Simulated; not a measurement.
Reactions of `N[SiH](F)N=CF`.

Calculated with an electronic-structure code (gas phase, PBE0-D4/def2-TZVP geometries, no zero-point term in ΔE). CCSD(T)/CBS is the MP2 limit (def2-TZVPP, def2-QZVPP) plus CCSD(T) − MP2 in def2-TZVPP, frozen cores. This one scheme is used for every species, atoms too. For atomizations the MP2-based limit and the directly extrapolated one differ by several kJ/mol either way, and by 10 to 25 for some Ge, Se and Sn compounds, so smaller differences from it don't rank the levels. Double bonds are as drawn, so ΔE can hold a change between cis and trans. Functionals use def2-TZVPP. Open shells (•) are unrestricted, without spin–orbit coupling. Spin–orbit coupling would lower the free atoms: a little for C, F, Si. For Ge outer-core shells are correlated without core-valence functions, so the limit isn't a true one: a few kJ/mol of doubt a bond, and 10 to 20 or more in all where bonds break to atoms. Scalar relativity is left out up to krypton. One conformer a species, not always the lowest.

```tsv
reaction	CCSD(T)/CBS(def2) (kJ/mol)
`N[SiH](F)/N=C/F` + `[NH2][GeH2][OH]` → `[NH2][GeH2][O][SiH](N)F` + `N=CF`	-79
`N[SiH](F)/N=C/F` + CH₃OH → `CO[SiH](N)F` + `N=CF`	-50
`N[SiH](F)/N=C/F` + `N[SiH](F)S` → `N[Si@@H](F)S[Si@@H](N)F` + `N=CF`	-5
`N[SiH](F)/N=C/F` + H₂O → `N[SiH](F)/N=C/O` + H–F	?
`N[SiH](F)/N=C/F` → C• + 2 F• + 4 H• + 2 N• + Si•	3947
`N[SiH](F)/N=C/F` + H₂ → `C=N[SiH](N)F` + H–F	-40
`N[SiH](F)/N=C/F` + H₂ → `F/C=N/[SiH2]F` + NH₃	?
`N[SiH](F)/N=C/F` + HCl → `F/C=N/[SiH](F)Cl` + NH₃	-32
`N[SiH](F)/N=C/F` → `N[Si]F` + `N=CF`	202
`N[SiH](F)/N=C/F` + `N[SiH](N)Cl` → `N[Si@H](F)N[Si@@H](N)Cl` + `N=CF`	?
```

**Question.** Fill in the missing values. (Best estimate.)

**Answer.** The calculation gave: `N[SiH](F)/N=C/F` + H₂O → `N[SiH](F)/N=C/O` + H–F: -32.2 kJ/mol; `N[SiH](F)/N=C/F` + H₂ → `F/C=N/[SiH2]F` + NH₃: +53.0 kJ/mol; `N[SiH](F)/N=C/F` + `N[SiH](N)Cl` → `N[Si@H](F)N[Si@@H](N)Cl` + `N=CF`: -11.6 kJ/mol.

Largest T1 diagnostic: 0.014, for `N[Si]F`.

Wall times of runs on species here (2 to 14 atoms): PBE0-D4/def2-TZVPP single point (20 runs), 0.05 to 19 s each on 2 to 4 threads, plus one NVIDIA H100 GPU for 3 of the runs; PBE0-D4/def2-TZVP vibrational analysis (17 runs), 0.15 s to 3.3 min each on 2 to 4 threads, plus one NVIDIA H100 GPU for one of the runs. They ran on various AMD EPYC, Arm Neoverse and Intel Xeon processors (where recorded). Some hosts and some GPUs were shared, and the program was a development build.
